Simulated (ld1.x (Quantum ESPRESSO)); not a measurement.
# Th (Z = 90): TM semilocal pseudisation with PBE, scalar-relativistic reference atom.

Input for ld1.x (Quantum ESPRESSO) 7.5:

```
&input
   title='Th', zed=90., rel=1, dft='PBE', iswitch=3,
   config='[Rn] 5f0 6d2 7s1.5 7p0',
   nld=4, rlderiv=4.45, eminld=-3.0, emaxld=5.0, deld=0.02
 /
 &inputp
   pseudotype=1, tm=.true., lloc=0,
   nlcc=.true., rcore=1.15,
   file_pseudopw='Th.pp', file_wfcaegen='ae.wfc', file_wfcncgen='nc.wfc'
 /
4
7P  2  1   0.00   0.00  4.10  4.10  0.0
6D  3  2   2.00   0.00  2.75  2.75  0.0
5F  4  3   0.00   0.00  1.10  1.10  0.0
7S  1  0   1.50   0.00  3.25  3.25  0.0
 &test
   configts(1)='5f0 6d2 7s1.5 7p0'
 /
```

Command:

```bash
ld1.x < Th.in > Th.out
```

The program printed (shortened: banner, matrices, multipoles, cross overlaps and the repeated all-electron block are left out):

```
Program LD1 v.7.5
     --------------------------- All-electron run ----------------------------

     Th
     scalar relativistic calculation

     atomic number is 90.00
     dft =PBE   lsd =0 sic =0 latt =0  beta=0.20 tr2=1.0E-14
     Exchange-correlation= PBE
                           (   1   4   3   4   0   0   0)
     mesh =1289 r(mesh) =  99.50325 a.u. xmin = -7.00 dx = 0.01250
     1 Ry =  13.60569312 eV, c = 137.03599908

     n l     nl                  e(Ry)          e(Ha)          e(eV)
     1 0     1S 1( 2.00)     -8089.7565     -4044.8782   -110066.7441
     2 0     2S 1( 2.00)     -1500.2677      -750.1339    -20412.1822
     2 1     2P 1( 6.00)     -1254.8366      -627.4183    -17072.9211
     3 0     3S 1( 2.00)      -376.1746      -188.0873     -5118.1162
     3 1     3P 1( 6.00)      -307.6856      -153.8428     -4186.2764
     4 0     4S 1( 2.00)       -94.7432       -47.3716     -1289.0469
     4 1     4P 1( 6.00)       -72.3624       -36.1812      -984.5402
     3 2     3D 1(10.00)      -246.4391      -123.2195     -3352.9745
     5 0     5S 1( 2.00)       -21.0323       -10.5161      -286.1588
     5 1     5P 1( 6.00)       -14.2188        -7.1094      -193.4572
     4 2     4D 1(10.00)       -49.2103       -24.6052      -669.5403
     6 0     6S 1( 2.00)        -3.5846        -1.7923       -48.7703
     5 2     5D 1(10.00)        -6.8930        -3.4465       -93.7838
     4 3     4F 1(14.00)       -24.4237       -12.2118      -332.3008
     6 1     6P 1( 6.00)        -1.9265        -0.9632       -26.2112
     5 3     5F 1( 0.00)        -0.4905        -0.2453        -6.6740
     6 2     6D 1( 2.00)        -0.4242        -0.2121        -5.7715
     7 0     7S 1( 1.50)        -0.5046        -0.2523        -6.8653
     7 1     7P 1( 0.00)        -0.2416        -0.1208        -3.2866

     final scf error:  6.6E-15 reached in  28 iterations

     Etot =  -52895.026663 Ry,  -26447.513331 Ha, -719673.500504 eV

     Ekin =   61732.065631 Ry,   30866.032816 Ha,  839907.540830 eV
     Encl = -133449.483083 Ry,  -66724.741542 Ha,-1815672.714251 eV
     Eh   =   19729.126409 Ry,    9864.563205 Ha,  268428.439506 eV
     Exc  =    -906.735620 Ry,    -453.367810 Ha,  -12336.766590 eV

     normalization and overlap integrals

     s(1S/1S) =  1.000000  <r> =   0.0141  <r2> =    0.0003  r(max) =   0.0084
     s(2S/2S) =  1.000000  <r> =   0.0592  <r2> =    0.0042  r(max) =   0.0498
     s(2P/2P) =  1.000000  <r> =   0.0549  <r2> =    0.0037  r(max) =   0.0423
     s(3S/3S) =  1.000000  <r> =   0.1527  <r2> =    0.0267  r(max) =   0.1405
     s(3P/3P) =  1.000000  <r> =   0.1565  <r2> =    0.0284  r(max) =   0.1441
     s(4S/4S) =  1.000000  <r> =   0.3316  <r2> =    0.1240  r(max) =   0.3167
     s(4P/4P) =  1.000000  <r> =   0.3565  <r2> =    0.1442  r(max) =   0.3371
     s(3D/3D) =  1.000000  <r> =   0.1422  <r2> =    0.0236  r(max) =   0.1165
     s(5S/5S) =  1.000000  <r> =   0.6972  <r2> =    0.5430  r(max) =   0.6621
     s(5P/5P) =  1.000000  <r> =   0.7848  <r2> =    0.6909  r(max) =   0.7318
     s(4D/4D) =  1.000000  <r> =   0.3707  <r2> =    0.1581  r(max) =   0.3371
     s(6S/6S) =  1.000000  <r> =   1.5342  <r2> =    2.6265  r(max) =   1.4193
     s(5D/5D) =  1.000000  <r> =   0.9286  <r2> =    0.9792  r(max) =   0.8292
     s(4F/4F) =  1.000000  <r> =   0.3702  <r2> =    0.1610  r(max) =   0.2975
     s(6P/6P) =  1.000000  <r> =   1.8756  <r2> =    3.9521  r(max) =   1.6698
     s(5F/5F) =  1.000000  <r> =   1.5892  <r2> =    3.1468  r(max) =   1.1476
     s(6D/6D) =  1.000000  <r> =   3.0235  <r2> =   10.6587  r(max) =   2.3993
     s(7S/7S) =  1.000000  <r> =   3.9161  <r2> =   17.2054  r(max) =   3.4476
     s(7P/7P) =  1.000000  <r> =   5.3780  <r2> =   32.6121  r(max) =   4.6538

     ------------------------ End of All-electron run ------------------------

     --------------------- Generating NC pseudopotential ---------------------

      Generating local pot.: lloc=0, matching radius rcloc =   3.2500

      Computing core charge for nlcc:

       r > 1.16 : true rho core
       r < 1.16 : rho core = a sin(br)/r    a=  19.55  b=   2.13

      Integrated core pseudo-charge :  20.79

      Wfc   7P  rcut= 4.056  Using Troullier-Martins method

      Wfc   6D  rcut= 2.719  Using Troullier-Martins method

      Wfc   5F  rcut= 1.105  Using Troullier-Martins method

     ------------------- End of pseudopotential generation -------------------

     Computing logarithmic derivative in   4.45470
     Computing logarithmic derivative in   4.45470
     Computing the partial wave expansion
       no projector for channel:   0
     R is outside the sphere for l=    1 j= 0.00
     R is outside the sphere for l=    2 j= 0.00
     R is outside the sphere for l=    3 j= 0.00

     ---------------------- Testing the pseudopotential ----------------------

     Th
     scalar relativistic calculation

     atomic number is 90.00   valence charge is  4.00
     dft =PBE   lsd =0 sic =0 latt =0  beta=0.20 tr2=1.0E-14
     mesh =1289 r(mesh) =  99.50325 xmin = -7.00 dx = 0.01250

     n l     nl             e AE (Ry)        e PS (Ry)    De AE-PS (Ry)
     4 3     5F   1( 0.00)       -0.49053       -0.49028       -0.00025
     3 2     6D   1( 2.00)       -0.42420       -0.42420       -0.00000
     1 0     7S   1( 1.50)       -0.50459       -0.50459        0.00000
     2 1     7P   1( 0.00)       -0.24156       -0.24157        0.00000

     eps = 2.4E-15  iter =  7

     Etot =  -52895.026663 Ry,  -26447.513331 Ha, -719673.500504 eV
     Etotps =   -36.284430 Ry,     -18.142215 Ha,    -493.674825 eV

     Ekin =       2.933688 Ry,       1.466844 Ha,      39.914859 eV
     Encl =      -6.449390 Ry,      -3.224695 Ha,     -87.748423 eV
     Ehrt =       3.228042 Ry,       1.614021 Ha,      43.919745 eV
     Ecxc =     -33.600704 Ry,     -16.800352 Ha,    -457.160865 eV
     (Ecc =     -31.650556 Ry,     -15.825278 Ha,    -430.627754 eV)
     Epseu=      -2.396066 Ry,      -1.198033 Ha,     -32.600141 eV

     ---------------------- End of pseudopotential test ----------------------
```

Generation and configuration tests took about 3.3 s on one core of a shared server CPU.

Transferability test of the new file with ld1.x, input:

```
&input
   title='Th', zed=90., rel=1, dft='PBE', iswitch=2,
   config='[Rn] 5f0 6d2 7s1.5 7p0'
 /
 &test
   file_pseudo='Th.pp', nconf=8,
   configts(1)='5f0 6d2 7s1.5 7p0',
   configts(2)='5f0 6d2 7s2 7p0',
   configts(3)='5f0 6d2 7s1 7p0',
   configts(4)='5f0 6d2 7s0 7p0',
   configts(5)='5f0 6d1 7s0 7p0',
   configts(6)='5f1 6d1 7s2 7p0',
   configts(7)='5f0 6d2 7s0 7p2',
   configts(8)='5f0 6d2 7s0 7p1'
 /
```

```bash
ld1.x < Th.test.in > Th.test.out
```

Pseudopotential blocks of its output, shortened (energy terms left out):

```
     ---------------------- Testing the pseudopotential ----------------------

     n l     nl             e AE (Ry)        e PS (Ry)    De AE-PS (Ry)
     4 3     5F   1( 0.00)       -0.49053       -0.49028       -0.00025
     3 2     6D   1( 2.00)       -0.42420       -0.42420       -0.00000
     1 0     7S   1( 1.50)       -0.50459       -0.50459        0.00000
     2 1     7P   1( 0.00)       -0.24156       -0.24157        0.00000

     eps = 5.4E-15  iter =  7

     Etot =  -52895.026663 Ry,  -26447.513331 Ha, -719673.500504 eV
     Etotps =   -36.284430 Ry,     -18.142215 Ha,    -493.674824 eV

     ---------------------- End of pseudopotential test ----------------------

          ---------------------- Testing the pseudopotential ----------------------

     n l     nl             e AE (Ry)        e PS (Ry)    De AE-PS (Ry)
     4 3     5F   1( 0.00)       -0.27963       -0.28196        0.00233
     3 2     6D   1( 2.00)       -0.22669       -0.22692        0.00023
     1 0     7S   1( 2.00)       -0.32436       -0.32410       -0.00026
     2 1     7P   1( 0.00)       -0.09174       -0.09179        0.00005

     eps = 9.0E-15  iter =  8

     Etot =  -52895.233354 Ry,  -26447.616677 Ha, -719676.312682 eV
     Etotps =   -36.491116 Ry,     -18.245558 Ha,    -496.486928 eV
     dEtot_ae =      -0.206691 Ry
     dEtot_ps =      -0.206686 Ry,   Delta E=      -0.000005 Ry

     ---------------------- End of pseudopotential test ----------------------

          ---------------------- Testing the pseudopotential ----------------------

     n l     nl             e AE (Ry)        e PS (Ry)    De AE-PS (Ry)
     4 3     5F   1( 0.00)       -0.71913       -0.71727       -0.00186
     3 2     6D   1( 2.00)       -0.63586       -0.63620        0.00034
     1 0     7S   1( 1.00)       -0.69505       -0.69579        0.00074
     2 1     7P   1( 0.00)       -0.40335       -0.40366        0.00031

     eps = 6.5E-15  iter =  7

     Etot =  -52894.727230 Ry,  -26447.363615 Ha, -719669.426515 eV
     Etotps =   -35.984749 Ry,     -17.992374 Ha,    -489.597450 eV
     dEtot_ae =       0.299433 Ry
     dEtot_ps =       0.299682 Ry,   Delta E=      -0.000249 Ry

     ---------------------- End of pseudopotential test ----------------------

          ---------------------- Testing the pseudopotential ----------------------

     n l     nl             e AE (Ry)        e PS (Ry)    De AE-PS (Ry)
     4 3     5F   1( 0.00)       -1.22170       -1.22243        0.00073
     3 2     6D   1( 2.00)       -1.09477       -1.09938        0.00461
     1 0     7S   1( 0.00)       -1.10208       -1.10730        0.00522  !
     2 1     7P   1( 0.00)       -0.75482       -0.75871        0.00390

     eps = 9.3E-15  iter =  6

     Etot =  -52893.831816 Ry,  -26446.915908 Ha, -719657.243787 eV
     Etotps =   -35.086489 Ry,     -17.543244 Ha,    -477.375999 eV
     dEtot_ae =       1.194847 Ry
     dEtot_ps =       1.197942 Ry,   Delta E=      -0.003095 Ry

     ---------------------- End of pseudopotential test ----------------------

          ---------------------- Testing the pseudopotential ----------------------

     n l     nl             e AE (Ry)        e PS (Ry)    De AE-PS (Ry)
     4 3     5F   1( 0.00)       -1.90252       -1.94743        0.04492  !
     3 2     6D   1( 1.00)       -1.68119       -1.70732        0.02613  !
     1 0     7S   1( 0.00)       -1.60700       -1.62499        0.01799  !
     2 1     7P   1( 0.00)       -1.19081       -1.20722        0.01641  !

     eps = 7.8E-15  iter =  6

     Etot =  -52892.448702 Ry,  -26446.224351 Ha, -719638.425564 eV
     Etotps =   -33.689005 Ry,     -16.844502 Ha,    -458.362261 eV
     dEtot_ae =       2.577961 Ry
     dEtot_ps =       2.595426 Ry,   Delta E=      -0.017465 Ry

     ---------------------- End of pseudopotential test ----------------------

          ---------------------- Testing the pseudopotential ----------------------

     n l     nl             e AE (Ry)        e PS (Ry)    De AE-PS (Ry)
     4 3     5F   1( 1.00)       -0.09280       -0.03697       -0.05583  !
     3 2     6D   1( 1.00)       -0.17385       -0.16873       -0.00512  !
     1 0     7S   1( 2.00)       -0.29986       -0.30557        0.00571  !
     2 1     7P   1( 0.00)       -0.08683       -0.09286        0.00602  !

     eps = 7.3E-15  iter = 27

     Etot =  -52895.220065 Ry,  -26447.610032 Ha, -719676.131875 eV
     Etotps =   -36.444898 Ry,     -18.222449 Ha,    -495.858095 eV
     dEtot_ae =      -0.193402 Ry
     dEtot_ps =      -0.160467 Ry,   Delta E=      -0.032935 Ry

     ---------------------- End of pseudopotential test ----------------------

          ---------------------- Testing the pseudopotential ----------------------

     n l     nl             e AE (Ry)        e PS (Ry)    De AE-PS (Ry)
     4 3     5F   1( 0.00)       -0.46222       -0.47412        0.01190  !
     3 2     6D   1( 2.00)       -0.36872       -0.37435        0.00564  !
     1 0     7S   1( 0.00)       -0.43199       -0.43427        0.00228
     2 1     7P   1( 2.00)       -0.17452       -0.17378       -0.00074

     eps = 2.7E-15  iter =  9

     Etot =  -52894.741949 Ry,  -26447.370975 Ha, -719669.626782 eV
     Etotps =   -35.997275 Ry,     -17.998637 Ha,    -489.767872 eV
     dEtot_ae =       0.284713 Ry
     dEtot_ps =       0.287156 Ry,   Delta E=      -0.002442 Ry

     ---------------------- End of pseudopotential test ----------------------

          ---------------------- Testing the pseudopotential ----------------------

     n l     nl             e AE (Ry)        e PS (Ry)    De AE-PS (Ry)
     4 3     5F   1( 0.00)       -0.80979       -0.81470        0.00491
     3 2     6D   1( 2.00)       -0.70589       -0.70939        0.00350
     1 0     7S   1( 0.00)       -0.74881       -0.75084        0.00203
     2 1     7P   1( 1.00)       -0.45068       -0.45009       -0.00059

     eps = 3.4E-15  iter =  7

     Etot =  -52894.432238 Ry,  -26447.216119 Ha, -719665.412950 eV
     Etotps =   -35.688262 Ry,     -17.844131 Ha,    -485.563547 eV
     dEtot_ae =       0.594424 Ry
     dEtot_ps =       0.596168 Ry,   Delta E=      -0.001744 Ry

     ---------------------- End of pseudopotential test ----------------------
```
